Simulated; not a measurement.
PBE against r2SCAN0 for C2H5Si (SMILES [CH2][Si]C), multiplicity 2. Each level is taken at its own relaxed geometries (where no basis is named, def2-TZVP; DFT functionals carry a dispersion term only where D3 is named).

The structure compared is the lowest at r2SCAN0 among those that both levels reach and that pass the checks made (modes over 15 cm⁻¹, clear bonding, no singlet with degenerate open orbitals and, where defined, T1 under 0.022 for singlets or 0.03 for open shells and <S²> within 0.1 of the pure value). Its geometry at r2SCAN0:

```xyz
8

C      0.8786     0.4775    -1.4437
Si    -0.3143     0.8264    -0.2831
C     -0.7276    -0.3221     1.1367
H      1.4519    -0.4406    -1.4002
H      1.1173     1.1387    -2.2617
H     -1.7656    -0.6421     1.0964
H     -0.0832    -1.1968     1.0592
H     -0.5571     0.1592     2.0963
```
Charge 0, spin multiplicity 2.

| quantity | PBE | r2SCAN0 | PBE − r2SCAN0 |
|---|---|---|---|
| mean C–H bond (Å) | 1.097 | 1.085 | +0.012 |
| shortest C–Si bond (Å) | 1.719 | 1.701 | +0.019 |
| longest C–Si bond (Å) | 1.894 | 1.872 | +0.022 |
| highest mode (cm⁻¹) | 3166 | 3284 | -118 |
| harmonic zero-point energy (kcal/mol) | 36.46 | 38.30 | -1.85 |

The ab initio and DFT runs are unrestricted. Only some starts were tried; other isomers or loose complexes may lie lower. Modes are matched by rank, not by symmetry. 

r2SCAN0 is itself an approximate functional, so these are differences between two approximations. Differences are taken before rounding.
Like structures have the same bonds, angles within 12° and torsions within 30°; open shells and d-metal species must also agree within 0.045 Å and 12 % in the top mode, and such a diatomic may not be both longer by over 0.015 Å and stiffer by over 3 % at one level, to screen out the grossest mismatches of electronic state.
Bonds are judged by distance (1.2 times the sum of covalent radii, 1.32 for bridging hydrogen, 1.5 where pieces are held stiffly; atoms across a flat four-ring of two O, N, S or halogen bridges, and doubly bridged s-block atoms, are not joined).
